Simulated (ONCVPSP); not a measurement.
## Scattering properties, ONCV potential for plutonium (Pu)

- Element: Pu (Z = 94)
- Generator: ONCVPSP 4.0.1
- Type: optimised norm-conserving Vanderbilt (ONCV)
- Functional: PBE
- Relativity: fully relativistic
- Frozen core: [Xe] 4f14 5d10
- Valence charge: 16
- Reference configuration: 5f5.5 6s2 6p6 6d0.5 7s2
- Partial waves: 6s+7s: rc 2.35 bohr, ncon 4, nbas 7, qcut 4.1 1/bohr, 3 projectors, debl 0.7 Ha; 6p: rc 2.90 bohr, ncon 4, nbas 7, qcut 5.8 1/bohr, 1 projector; 6d: rc 2.80 bohr, ncon 4, nbas 7, qcut 4.1 1/bohr, 2 projectors, debl 3.5 Ha; 5f: rc 1.32 bohr, ncon 5, nbas 9, qcut 13 1/bohr, 2 projectors, debl 1.3 Ha
- Local potential: polynomial inside 1.25 bohr (lpopt 3, dvloc0 0 Ha)
- Core correction: none

Open shells are filled in proportion to 2j + 1.

The phase is arctan(r·R′/R) of the radial function R(r), unwrapped; energies in Ha, scanned from -3 to 5 Ha. A pole is an energy at which the radial function vanishes at the test radius. The pseudo phase is shifted by a multiple of π to meet the all-electron one at the reference energy, and phase errors are pseudo minus all-electron; the curves can meet again beyond the range given. Levels narrower than the energy grid can be missing from the lists of poles.

Task: For each channel, where are the poles, and over which energies does the pseudopotential scatter like the atom?

Result:

| channel | radius (bohr) | reference energy (Ha) | poles, all-electron | poles, pseudo | unbroken range about the reference energy with phases within 0.05 rad | phase error 1 Ha above the reference energy (rad) |
| --- | --- | --- | --- | --- | --- | --- |
| s | 2.38 | -0.15 | -1.67, 3.20 | -1.67, 3.21 | the whole range | +0.000 |
| p3/2 | 2.95 | -0.78 | -0.63, 2.37 | -0.65, -0.55, 2.43 | below -0.6 | -3.049 |
| p1/2 | 2.95 | -1.15 | -1.08, 1.84 | -1.08, 0.14, 2.24 | below -0.5 | -0.614 |
| d5/2 | 2.85 | -0.06 | 0.61, 4.06 | 0.60, 4.04 | below 1.7 | -0.003 |
| d3/2 | 2.85 | -0.08 | 0.52, 3.91 | 0.52, 3.90 | below 1.7 | -0.003 |
| f7/2 | 1.34 | -0.11 | 2.03 | 2.03 | the whole range | -0.000 |
| f5/2 | 1.34 | -0.15 | 1.91 | 1.91 | the whole range | -0.000 |

Note: ghosts flagged at negative energy: p3/2 at -15.9 eV; GHOST(+) flagged for s at 61.2 eV, d5/2 at 136.2 eV, d3/2 at 155.6 eV. A true bound ghost makes a file unfit for plane-wave use.

Phases in the d5/2 channel:

| E (Ha) | all-electron | pseudo |
| --- | --- | --- |
| -2.98 | 1.397 | 1.397 |
| -2.54 | 1.378 | 1.378 |
| -2.10 | 1.352 | 1.352 |
| -1.66 | 1.313 | 1.312 |
| -1.22 | 1.244 | 1.243 |
| -0.78 | 1.082 | 1.081 |
| -0.34 | 0.315 | 0.313 |
| 0.10 | -1.234 | -1.235 |
| 0.54 | -1.544 | -1.546 |
| 0.98 | -1.696 | -1.699 |
| 1.42 | -1.904 | -1.915 |
| 1.86 | -2.830 | -2.906 |
| 2.30 | -4.269 | -4.282 |
| 2.74 | -4.523 | -4.525 |
| 3.18 | -4.617 | -4.617 |
| 3.62 | -4.671 | -4.671 |
| 4.06 | -4.713 | -4.714 |
| 4.50 | -4.751 | -4.762 |
| 4.94 | -4.795 | -4.921 |

The phases are scanned on a grid, which can step over a narrow ghost, so a range of agreement may be shorter than given.

The ONCVPSP run behind this took 13 s on one thread (processor not recorded).
